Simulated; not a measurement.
Results of a calculation; reference values are marked as such.
Nd2+, 58 electrons, occupied as [Xe] 4f4.

Level of theory: scalar-relativistic Kohn-Sham, r2SCAN, spin-polarised, spherical densities, finite nucleus; open shells are filled with parallel spins first (spin-orbit coupling, left out, can overturn this in heavy ions); meta-GGA in the generalised Kohn-Sham scheme; Fermi nuclear charge, rms radius 4.9123 fm (a radial shooting solver on a logarithmic mesh with Libxc functionals).

Energy parts (Ry):
| part | energy |
|---|---|
| total | -19248.1183 |
| kinetic | 20485.1860 |
| electron-nucleus | -46693.2362 |
| Hartree | 7404.9938 |
| exchange-correlation | -445.0619 |

Orbitals (lengths in bohr, moments of r in powers of bohr):
orbital  occ.  eigenvalue (Ry)      <r^2>
1s up       1        -3195.714  0.0007602
1s down     1        -3195.714  0.0007602
2s down     1        -519.1118    0.01203
2s up       1        -519.1100    0.01203
2p down     3        -463.9107   0.009628
2p up       3        -463.9097   0.009628
3s up       1        -113.9157    0.08080
3s down     1        -113.8175    0.08071
3p up       3        -96.40948    0.08095
3p down     3        -96.31090    0.08083
3d up       5        -72.12721    0.06886
3d down     5        -72.04959    0.06871
4s up       1        -23.74025     0.4169
4s down     1        -23.46328     0.4164
4p up       3        -17.98049     0.4710
4p down     3        -17.69744     0.4704
4d up       5         -9.76443     0.5818
4d down     5         -9.47291     0.5822
5s up       1         -4.06784      2.422
5s down     1         -3.90272      2.511
5p up       3         -2.66292      3.261
5p down     3         -2.53999      3.393
4f up       4         -1.12150      1.507
4f down     0         -0.86033      1.744

The highest occupied level is 4f up at -15.259 eV. Summed over all electrons, <r^2> = 41.82 bohr^2, which gives a Langevin (diamagnetic) susceptibility term of -33.1 x 10^-6 cm^3/mol. For comparison, the ionisation energy in NIST's Atomic Spectra Database is 22.09 eV (semi-empirical). In exact Kohn-Sham theory the highest level is minus the ionisation energy, but local and semilocal functionals leave it too shallow, through self-interaction and a potential that decays too fast; potentials with the right tail come closer.

Timing: the run behind this needed 0.24 s (wall time) on one thread (processor not recorded).
